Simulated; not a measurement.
Values are calculated unless marked as measured or tabulated.
How relativity changes the ionisation of the francium ion Fr+ ([Rn]) to Fr2+ ([Hg] 6p5). Spin-unpolarised spherical Kohn-Sham, PBE, point nucleus unless stated (finite: rms radius 5.6951 fm), a radial shooting solver on a logarithmic mesh with Libxc functionals. A level marked "c x" has the speed of light scaled by that factor and shares open shells by 2j + 1; other Dirac levels either fill j = l - 1/2 first or share by 2j + 1.

\begin{tabular}{lrrrrr}
level & E(Fr+) (hartree) & E(Fr2+) (hartree) & IE (eV) & HOMO & <r> HOMO (bohr) \\ \hline
non-rel. & -22479.5477 & -22478.7442 & 21.864 & 6p & 2.292 \\
scalar-rel. & -24258.4521 & -24257.6419 & 22.046 & 6p & 2.236 \\
scalar-rel., finite nucleus & -24248.2525 & -24247.4422 & 22.050 & 6p & 2.236 \\
Dirac, 2j+1 shares & -24328.6049 & -24327.7831 & 22.360 & 6p3/2 & 2.323 \\
Dirac, low j first & -24328.6049 & -24327.8449 & 20.680 & 6p3/2 & 2.323 \\
Dirac, 2j+1 shares, finite nucleus & -24318.2418 & -24317.4200 & 22.363 & 6p3/2 & 2.323 \\
Dirac, c x 1.25 & -23560.6435 & -23559.8310 & 22.109 & 6p3/2 & 2.308 \\
Dirac, c x 2 & -22867.8220 & -22867.0157 & 21.939 & 6p3/2 & 2.297 \\
Dirac, c x 5 & -22539.1955 & -22538.3916 & 21.875 & 6p3/2 & 2.293 \\
\end{tabular}

NIST Atomic Spectra Database: 22 eV (semi-empirical). The relativistic part of the total energy of Fr+ is -1839 hartree (Dirac, 2j+1 shares, finite nucleus), 8.2 % of the non-relativistic value. Spin polarisation and multiplet splitting of open shells are left out at every level.

Beside tabulated values, note that relativity, absent from the non-relativistic runs, is large for the heavy elements, and spin-unpolarised runs miss the spin-polarisation part of the exchange energy of open shells, and scalar-relativistic runs lack spin-orbit coupling.

Cost: 18 timed runs behind this needed 0.14 to 0.21 s of wall time each (median 0.19 s), on one thread (processor not recorded).
